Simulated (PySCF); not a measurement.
Molecule: `FC(F)(F)c1ccn[se]1`, C4H2F3NSe.

Geometry (Å), atoms numbered from 1 in this order:
```xyz
11

F    -1.9835   -1.3731    0.3306
C    -1.7297   -0.0914    0.0360
F    -2.4172    0.6570    0.9152
F    -2.2881    0.1397   -1.1673
C    -0.2804    0.2250    0.0571
C     0.7575   -0.6465   -0.1369
C     1.9990    0.0209   -0.0613
N     1.9980    1.3044    0.1625
Se    0.3577    1.9414    0.3294
H     0.6424   -1.7008   -0.3149
H     2.9497   -0.4740   -0.1765
```

Frames of a GFN2-xTB Langevin trajectory at 300 K; GIAO PBE0/pcSseg-1 shieldings in PySCF, gas phase, non-relativistic; equivalent atoms averaged within each frame.

Referencing at the same level of theory: ¹⁹F (σref 170.95) against CFCl3; TMS for ¹³C (σref 186.93), ¹H (σref 31.72); ¹⁵N (σref 267.73) vs NH3; Me2Se for ⁷⁷Se (σref 1758.31). The references are static minima.

Q: How do the shifts (ppm) fluctuate along the trajectory?

A: 
| time (fs) | F1/F3/F4 | C5 | C7 | C2 | C6 | N8 | Se9 | H11 | H10 |
| --- | --- | --- | --- | --- | --- | --- | --- | --- | --- |
| 250 | -77.7 | 180.0 | 165.3 | 125.1 | 120.9 | 412.0 | 1002 | 9.52 | 6.98 |
| 425 | -61.1 | 169.3 | 165.6 | 132.7 | 125.6 | 400.3 | 1092 | 8.68 | 7.42 |
| 625 | -57.9 | 166.9 | 167.1 | 132.3 | 135.4 | 395.9 | 1011 | 8.81 | 8.07 |
| 800 | -54.7 | 172.6 | 163.5 | 136.7 | 140.9 | 373.7 | 956 | 8.96 | 7.88 |
| 1000 | -62.6 | 188.9 | 159.7 | 134.9 | 130.3 | 394.4 | 1128 | 9.23 | 7.97 |
| mean of frames | -62.8 | 175.5 | 164.2 | 132.3 | 130.6 | 395.3 | 1038 | 9.04 | 7.66 |
| standard deviation | 8.9 | 8.9 | 2.8 | 4.4 | 7.9 | 13.9 | 70 | 0.34 | 0.46 |

5 frames give an uncertainty of the mean of about the standard deviation over 2.2 at best, since frames this close in time may not be independent; classical motion lacks zero-point vibration, and the reference would need the same averaging.

Cost: 5 timed runs behind this (PBE0/pcSseg-1 NMR shielding; inputs of 11 atoms) took 58 to 66 s of wall time each (median 65 s), on one thread of Intel Xeon at 2.5 GHz. The hosts were shared with other jobs, which can slow a run.
